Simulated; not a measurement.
The program was given this input:
Input:
```yaml
crystal:
  periodic: [false, false, false]
  atoms:
    - {symbol: Cl, position_ang: [-0.00000000, -0.00000000, -0.07094563]}
    - {symbol: H, position_ang: [0.00000000, 0.00000000, 1.20607566]}
basis:
  gaussian:
    orbitals: aug-cc-pVDZ
hamiltonian:
  xc: {name: SVWN5}
```

**Question.** What total energy does the program with SVWN5/aug-cc-pVDZ give?

**Answer.** -459.3084 Eh

**Question.** What number of basis functions does SVWN5/aug-cc-pVDZ give?

**Answer.** 36
